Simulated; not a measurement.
Results of a calculation; reference values are marked as such.
Species: the tungsten ion W+. Configuration: [Xe] 4f14 5d4 6s1. Code: a radial shooting solver on a logarithmic mesh with Libxc functionals. Model: Dirac Kohn-Sham, BP86, spin-unpolarised, spherical densities, point nucleus; open shells fill j = l - 1/2 first.

Spin-orbit splittings of the eigenvalues, e(l+1/2) - e(l-1/2), with zeta = 2 splitting/(2l+1) and mean radii in bohr:

shell,occ.,splitting (eV),zeta (eV),<r> j=l-1/2,<r> j=l+1/2
2p,6,1353,902.3,0.06364,0.07160
3p,6,292.6,195.1,0.1905,0.2053
3d,10,63.62,25.45,0.1797,0.1842
4p,6,67.83,45.22,0.4545,0.4878
4d,10,12.49,4.997,0.5048,0.5162
4f,14,2.237,0.6392,0.6032,0.6129
5p,6,9.793,6.528,1.179,1.284
5d,4,0.7623,0.3049,1.941,2.015

Run time: the calculation behind this took 0.27 s on one thread (processor not recorded).
